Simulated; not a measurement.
Task: Calculated with a radial shooting solver on a logarithmic mesh with Libxc functionals: non-relativistic Kohn-Sham, exchange-only LDA, spin-polarised, spherical densities, point nucleus; open shells are filled with parallel spins first (spin-orbit coupling, left out, can overturn this in heavy ions). Response by self-consistent Sternheimer equations with the Hartree and adiabatic exchange-only LDA kernel. For heavy and open-shell atoms this level of theory can miss by tens of per cent. Estimate the static dipole polarisabilities of B ([He] 2s2 2p1) and Ar ([Ar]) and the C6 coefficients of the three pairs.

Result: alpha = 27.68 and 12.76 bohr^3; C6 = 140.5 (B-B), 94.81 (B-Ar), 76.04 (Ar-Ar) hartree bohr^6.

Cost: of two timed runs behind this, the shorter took 0.43 s of wall time and the longer 0.92 s, on one thread (processor not recorded).
